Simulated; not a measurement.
Reactions of C3H7BSi, SMILES `C#CB[SiH2]C`.

Computed with an electronic-structure code on PBE0-D4/def2-TZVP structures; ΔE is electronic, products minus reactants. CCSD(T)/CBS is the MP2 limit (def2-TZVPP, def2-QZVPP) plus CCSD(T) − MP2 in def2-TZVPP, frozen cores. This one scheme is used for every species. Double bonds are as drawn, so ΔE can hold a change between cis and trans. Functionals use def2-TZVPP. One conformer a species, not always the lowest.

```json
{"reaction": "`C#CB[SiH2]C` + `F/C=C/F` → `C[SiH2]/C(F)=C\\F` + `BC#C`", "PBE-D4 (eV)": "-0.08"}
{"reaction": "`C#CB[SiH2]C` + `[NH2][AlH2]` → `C[SiH2][NH][AlH2]` + `BC#C`", "PBE-D4 (eV)": "-0.54"}
{"reaction": "`C#CB[SiH2]C` + `CCO` → `CCO[SiH2]C` + `BC#C`", "PBE-D4 (eV)": "-0.90"}
{"reaction": "`C#CB[SiH2]C` + `CN[SiH2]F` → `C#CN(C)[SiH2]F` + `B[SiH2]C`", "PBE-D4 (eV)": "1.18"}
{"reaction": "`C#CB[SiH2]C` + `CNCN` → `C#CN(C)CN` + `B[SiH2]C`", "PBE-D4 (eV)": "1.02"}
{"reaction": "`C#CB[SiH2]C` + H–F → `C[SiH2]F` + `BC#C`", "PBE-D4 (eV)": "-1.34"}
```

Task: Give the CCSD(T)/CBS values in the same order. (Estimate.)

Result: the program gave: -0.19, -0.75, -1.13, 1.20, 1.06, -1.56 eV.

Largest T1 diagnostic: 0.014, for `BC#C`.

Wall times of runs on species here: PBE0-D4/def2-TZVP vibrational analysis (8 runs), 1.2 s to 3.2 min each. They ran on 2 to 4 threads of various AMD EPYC, Arm Neoverse and Intel Xeon processors (where recorded). Some shared hosts; development build.
